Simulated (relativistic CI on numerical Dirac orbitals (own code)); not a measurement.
## One change at a time: Lr⁷⁸⁺

Base calculation: Dirac-Coulomb-Breit CI, KLI orbitals optimised for each configuration, QED by a radiative potential, unscaled Slater integrals.

Configuration list (outside the closed core [Ne]): 3s2.3p6.3d7, 3s2.3p5.3d8, 3s2.3p4.3d9, 3s.3p6.3d8, 3p6.3d9, 3s.3p5.3d9, 3s2.3p6.3d6.4s, 3s2.3p6.3d6.4p, 3s2.3p4.3d8.4s, 3s2.3p6.3d6.4d, 3s2.3p5.3d7.4s, 3s2.3p6.3d6.4f, 3s2.3p4.3d8.4p, 3s2.3p6.3d5.4s2, 3s2.3p4.3d8.4d, 3s2.3p5.3d7.4p, 3s.3p5.3d8.4s, 3s2.3p6.3d5.4s.4p, 3s2.3p5.3d7.4d, 3s.3p5.3d8.4p, 3s2.3p6.3d5.4s.4d, 3s2.3p6.3d6.5s, 3s2.3p5.3d7.4f, 3s.3p6.3d7.4s, 3s2.3p5.3d6.4s2, 3s2.3p6.3d6.5p, 3s.3p5.3d8.4d, 3s2.3p6.3d6.5d, 3p6.3d8.4s, 3s2.3p6.3d6.5f, 3s.3p6.3d7.4p, 3p6.3d8.4p, 3s.3p6.3d6.4s2, 3s2.3p5.3d7.5s. Levels of other configurations are missing.

Variants: (1) configuration mixing switched off. Shifts of the energy above 3s2.3p6.3d7 4F_9/2, in eV, for the lowest level and the first level of each name with at least 55 % of one term (blank where a level changes its place among those of its configuration and J or its character, or is not in the variant):

```csv
Level,Base,Δ(1)
3s2.3p6.3d7 4F_9/2,0.00,0.00
3s2.3p6.3d7 4F_7/2,325.88,-0.26
3s2.3p6.3d7 2H_11/2,345.52,-0.40
3s2.3p6.3d7 2F_7/2,359.86,+0.30
3s2.3p6.3d7 2F_5/2,365.45,+0.47
3s2.3p6.3d7 2D_3/2,396.28,+1.52
3s2.3p6.3d7 4F_5/2,661.58,-0.20
3s2.3p5.3d8 4G°_11/2,864.47,-1.64
3s2.3p5.3d8 4F°_9/2,892.90,-0.87
3s2.3p5.3d8 2P°_1/2,913.37,-0.60
3s2.3p5.3d8 2P°_3/2,937.24,-0.21
3s2.3p5.3d8 4G°_9/2,1201.32,-1.59
3s2.3p5.3d8 2H°_11/2,1230.24,-1.55
3s2.3p5.3d8 2G°_9/2,1262.16,-0.93
3s2.3p5.3d8 2F°_5/2,1282.66,+0.22
3s2.3p5.3d8 4D°_1/2,1571.83,-0.36
3s2.3p4.3d9 4F_9/2,1784.71,-1.21
3s2.3p4.3d9 2P_1/2,1800.74,-0.20
3s2.3p4.3d9 2D_5/2,1829.87,-1.02
3s2.3p4.3d9 4P_1/2,2147.97,-0.49
3s2.3p4.3d9 2D_3/2,2180.65,-1.94
```

At this charge energies of transitions that change n are usually good to better than 1 %, and those within a shell (Δn = 0) to a few per cent.

Ionisation energy from the two ground configurations alone: base 10521.5 eV. The NIST ASD value (theoretical) is 10520 eV.

LS names give the leading component of a level, which can be under half, so a name can repeat, a term be missing and a line seem to break the LS rules.

Of two timed runs behind this, the shorter took 8.7 s of wall time and the longer 9.8 s, on one thread (processor not recorded).
